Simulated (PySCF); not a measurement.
C2H8OSSi. Atoms are numbered in the order given.

```xyz
13

C     -1.5619    -1.2366    -0.2965
Si    -0.0571    -0.2676     0.2338
C      1.5171    -1.2814     0.1502
O     -0.3944     0.2481     1.7905
S      0.3137     1.4268    -1.0726
H     -2.4655    -0.6078    -0.2665
H     -1.7230    -2.0923     0.3796
H     -1.4396    -1.6185    -1.3217
H      1.4397    -2.1547     0.8182
H      2.3960    -0.6928     0.4587
H      1.6967    -1.6464    -0.8739
H      0.2197     0.8918     2.1639
H     -0.9195     1.9619    -0.9152
```
Charge 0, spin multiplicity 1.

Geometry: B3LYP-D3(BJ)/def2-SVP. One conformer was computed; it need not be the lowest.

The numbers are results of PBE/def2-TZVP in PySCF, not measurements.

ESP charges are fitted to the potential on shells at 1.4 to 2.0 van der Waals radii. Atomic charges (e):

```tsv
atom	ESP fit	IAO	meta-Löwdin	Löwdin
C1	-0.82	-0.75	…	-0.44
Si2	0.82	1.18	1.04	-0.17
C3	-0.53	-0.76	…	-0.45
O4	-0.64	-0.78	…	-0.10
S5	-0.41	-0.36	-0.35	0.12
H6	0.21	0.17	0.14	0.14
H7	0.24	0.17	0.14	0.14
H8	0.18	0.17	0.14	0.14
H9	0.13	0.16	0.14	0.14
H10	0.13	0.16	0.13	0.13
H11	0.15	0.17	0.14	0.14
H12	0.36	0.36	0.35	0.17
H13	0.18	0.11	…	0.05
```

Q: Some entries are withheld; supply them. (The exact figures need the calculation; the answer reports its results.)

A: 
- C1, meta-Löwdin: -0.62
- C3, meta-Löwdin: -0.62
- O4, meta-Löwdin: -0.73
- H13, meta-Löwdin: 0.11

Q: Give the Mayer and Wiberg (Löwdin basis) orders of the bonds. (An estimate is asked for; the answer gives what the named calculation found.)

A: 
```tsv
bond	Mayer	Wiberg
C1–Si2	0.99	1.19
Si2–C3	0.97	1.19
Si2–O4	1.25	1.64
Si2–S5	1.14	1.54
C1–H6	0.95	0.90
C1–H7	0.94	0.89
C1–H8	0.94	0.90
C3–H9	0.94	0.89
C3–H10	0.95	0.90
C3–H11	0.94	0.90
O4–H12	0.88	1.02
S5–H13	0.94	1.02
```
